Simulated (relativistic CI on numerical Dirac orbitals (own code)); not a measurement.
## Bk62+: q coefficients and field-shift factors

Computed by Dirac-Coulomb-Breit CI, orbitals from a KLI potential per configuration, derivatives by finite differences, unscaled Slater integrals, QED left out (own radial code, finite nucleus).

CI space (outside the closed core [Ar] 3d10): 4s2.4p5, 4s2.4p4.4d, 4s.4p6, 4s2.4p4.4f, 4s.4p5.4d, 4s.4p5.4f. Double excitations out of closed p, d and f shells are left out; levels of such configurations are missing from the list, as are those of other unlisted configurations, and high levels can miss mixing partners.

With x = (α/α₀)² − 1 an excitation energy changes as ω = ω₀ + qx; K = 2q/ω₀ is the relative enhancement. Terms are leading LS components, so labels can repeat. The field-shift factor is F = δν/δ⟨r²⟩ for the transition from the lowest level.

Lowest level 4s2.4p5 2P°_3/2.

```csv
Level,ω₀ (cm⁻¹),q (cm⁻¹),F (GHz/fm²)
4s2.4p4.4d 4D_3/2,1901390,144500,105
4s2.4p4.4d 4D_5/2,1941960,156000,105
4s2.4p4.4d 4P_1/2,1947879,156000,72.1
4s2.4p4.4d 2F_7/2,1957984,143600,101
4s2.4p4.4d 2D_3/2,2067184,154100,107
4s2.4p4.4d 2F_7/2,2561900,826000,167
4s2.4p4.4d 4F_9/2,2571334,824200,165
4s2.4p4.4d 2P_1/2,2633309,852700,34.9
4s2.4p4.4d 2D_5/2,2736462,830700,177
4s2.4p4.4d 2P_3/2,2810588,846900,165
4s2.4p4.4d 2D_5/2,2852168,852000,152
4s2.4p5 2P°_1/2,3283181,4.771e+06,-3260
4s.4p6 2S_1/2,4751944,5.139e+06,-20900
4s2.4p4.4f 2F°_5/2,4838546,872500,133
4s2.4p4.4f 4D°_3/2,4862207,872700,144
4s2.4p4.4f 4F°_7/2,4880450,870800,215
4s2.4p4.4f 4D°_1/2,4889752,873200,171
4s2.4p4.4f 2G°_9/2,4898216,840300,307
4s2.4p4.4f 2F°_5/2,5010066,874700,245
4s2.4p4.4f 2G°_9/2,5061423,1.041e+06,278
4s2.4p4.4f 4G°_11/2,5074678,1.026e+06,335
4s2.4p4.4f 2D°_3/2,5112193,1.05e+06,246
4s2.4p4.4d 4D_1/2,5127164,4.931e+06,-3310
```

At this charge energies of transitions that change n are usually good to better than 1 %, and those within a shell (Δn = 0) to a few per cent.

**Question.** Which transition from the lowest level has the largest |K|?

**Answer.** 4s2.4p5 2P°_1/2 at 3283181 cm⁻¹, K = 2.91.
